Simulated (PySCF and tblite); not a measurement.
The numbers below are computed, except where a source is named.
C7H7N, numbered as in [CH2:1]=[CH:2][c:3]1[cH:4][cH:5][cH:6][cH:7][n:8]1.

Search: ETKDG and KDG, MMFF94s, GFN2-xTB, 90 starts; geometries at PBE0-D3(BJ)/def2-SVP. Weights use CAM-B3LYP-D3(BJ)/def2-TZVP (IEF-PCM, chloroform) energies plus GFN2-xTB zero-point and thermal terms (modes under about 100 cm⁻¹ blended into free rotors). Symmetry numbers and mirror images are counted. Conformers within 3 kcal/mol (GFN2-xTB free energy) were kept, 8 at most. Codes: tblite and PySCF.

Torsions listed: C1–C2–C3–N8.

```
conformer  shape  symmetry  dipole D
        1   180°        Cs      2.75
        2     0°        Cs      2.55
```

Which of these conformers is the most populated at 298.15 K, and with what share?

Conformer 2, about 65 %. The lead over the next is within the error of the method.

Give the DFT energies and free energies relative to the lowest, and all weights.


| conformer | shape | E(DFT) kcal/mol | G(298.15 K) kcal/mol | weight % |
| --- | --- | --- | --- | --- |
| 1 | 180° | 0.43 | 0.35 | 35.5 |
| 2 | 0° | 0.00 | 0.00 | 64.5 |

How does its share change from 180 K to 400 K?

From 74 % to 61 %; the mixing entropy goes from 1.14 to 1.33 cal/(mol K).

Cost: the calculation behind this (15 atoms in its input) took 2.5 min (wall time) on one thread of Arm Neoverse V1. The host was shared, so the time is rough.
